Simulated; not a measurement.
Reactions of `B[SiH]([SiH3])[SiH3]`.

Calculated with an electronic-structure code (gas phase, PBE0-D4/def2-TZVP geometries, no zero-point term in ΔE). CCSD(T)/CBS adds triple-zeta CCSD(T) − MP2 to the extrapolated MP2 energy (def2 sets, frozen cores). This one scheme is used for every species. Elements past krypton have def2 core potentials. For Ge, Sn outer-core shells are correlated without core-valence functions, which leaves a few kJ/mol of doubt a bond. Scalar relativity is left out up to krypton. One conformer a species, not always the lowest.

Task: Order these by ΔE at CCSD(T)/CBS, lowest first. (Best estimate.)
A. `B[SiH]([SiH3])[SiH3]` + `B[SiH](Cl)O[SiH3]` → `B[SiH]([SiH3])O[SiH3]` + `B[SiH]([SiH3])Cl`
B. `B[SiH]([SiH3])[SiH3]` + `C[SiH2]N` → trisilane + `BN[SiH2]C`
C. `B[SiH]([SiH3])[SiH3]` → `[SiH3]B[SiH2][SiH3]`
D. `B[SiH]([SiH3])[SiH3]` → `B[SiH2][SiH2][SiH3]`
E. `B[SiH]([SiH3])[SiH3]` + `[OH][SnH2][F]` → `F[SiH]([SiH3])[SiH3]` + `[BH2][SnH2][OH]`
F. `B[SiH]([SiH3])[SiH3]` → `B[SiH2][SiH3]` + `[SiH2]`
G. `B[SiH]([SiH3])[SiH3]` + `C[CH2][Al]([NH2])[OH]` → `[NH2][Al]([OH])[CH2][SiH3]` + `B[SiH](C)[SiH3]`
H. `B[SiH]([SiH3])[SiH3]` + `O[SiH2][GeH2][F]` → `BO[SiH2][GeH2][F]` + trisilane

Result: B (-150.9 kJ/mol), H (-142.5 kJ/mol), G (-49.9 kJ/mol), E (-37.2 kJ/mol), D (+5.8 kJ/mol), C (+21.5 kJ/mol), A (+35.2 kJ/mol), F (+250.7 kJ/mol).

Largest T1 diagnostic: 0.015, for `[SiH3]B[SiH2][SiH3]`.

Wall times of runs on species here (3 to 14 atoms): PBE0-D4/def2-TZVP relaxation (19 runs), 1.3 s to 2.6 min each; PBE0-D4/def2-TZVP vibrational analysis (15 runs), 0.9 s to 3.8 min each. They ran on 2 to 4 threads of various AMD EPYC, Arm Neoverse and Intel Xeon processors (where recorded). Some hosts were shared, so the times are rough. The program was a development build.
